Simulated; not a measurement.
Results of a calculation; reference values are marked as such.
The einsteinium ion Es9+, 90 electrons, occupied as [Rn] 5f4 (the NIST ground configuration).

Code: a radial shooting solver on a logarithmic mesh with Libxc functionals. Model: non-relativistic Kohn-Sham, PBE, spin-polarised, spherical densities, point nucleus; open shells are filled with parallel spins first (spin-orbit coupling, left out, can overturn this in heavy ions); relativity is left out, which matters for an element this heavy.

Energy parts (eV):
total: -830660.10
kinetic: 830513.72
electron-nucleus: -1956631.87
Hartree: 308643.71
exchange-correlation: -13185.66

Orbitals (lengths in bohr, moments of r in powers of bohr):
orbital	occ.	eigenvalue (eV)	<r^4>	<r>
1s up	1	-117149.2	2.438e-07	0.01527
1s down	1	-117149.2	2.438e-07	0.01527
2s up	1	-20757.77	0.00003770	0.06372
2s down	1	-20757.69	0.00003769	0.06372
2p up	3	-20138.46	0.00002326	0.05368
2p down	3	-20138.41	0.00002326	0.05368
3s up	1	-5479.757	0.001184	0.1577
3s down	1	-5478.698	0.001184	0.1577
3p up	3	-5172.052	0.001019	0.1493
3p down	3	-5171.077	0.001019	0.1493
3d up	5	-4597.063	0.0006400	0.1290
3d down	5	-4596.343	0.0006398	0.1289
4s up	1	-1553.138	0.02162	0.3320
4s down	1	-1552.746	0.02160	0.3319
4p up	3	-1407.326	0.02187	0.3301
4p down	3	-1406.905	0.02184	0.3301
4d up	5	-1134.515	0.02180	0.3236
4d down	5	-1134.008	0.02176	0.3235
4f up	7	-753.9788	0.01987	0.3050
4f down	7	-753.1716	0.01981	0.3049
5s up	1	-462.0343	0.3330	0.6639
5s down	1	-458.7265	0.3319	0.6631
5p up	3	-402.0278	0.3852	0.6849
5p down	3	-398.6392	0.3842	0.6840
5d up	5	-294.7916	0.5433	0.7365
5d down	5	-291.2903	0.5443	0.7361
5f up	4	-163.3988	1.237	0.8761
5f down	0	-160.0050	1.274	0.8801
6s up	1	-165.8510	5.015	1.318
6s down	1	-164.1749	5.143	1.327
6p up	3	-144.5746	6.497	1.403
6p down	3	-143.1875	6.671	1.413

The highest occupied level is 6p down at -143.19 eV. The configuration is held as typed, so some empty levels lie below it. For comparison, the ionisation energy in NIST's Atomic Spectra Database is 157 eV (theoretical). In exact Kohn-Sham theory the highest level is minus the ionisation energy, but local and semilocal functionals leave it too shallow, through self-interaction and a potential that decays too fast; potentials with the right tail come closer. Summed over all electrons, <r^2> = 34.95 bohr^2, which gives a Langevin (diamagnetic) susceptibility term of -27.7 x 10^-6 cm^3/mol. The electron density at the nucleus is 7.022e+05 e/bohr^3. Spin moment in Bohr magnetons: 4. The spin density at the nucleus is -0.431 e/bohr^3 (1s 0.004, 2s -0.450, 3s -0.950, 4s -0.138, 5s -2.908, 6s 4.011). The density falls to 0.001 e/bohr^3 at r = 2.82 bohr.

Timing: the calculation behind this took 0.33 s (wall time) on one thread (processor not recorded).
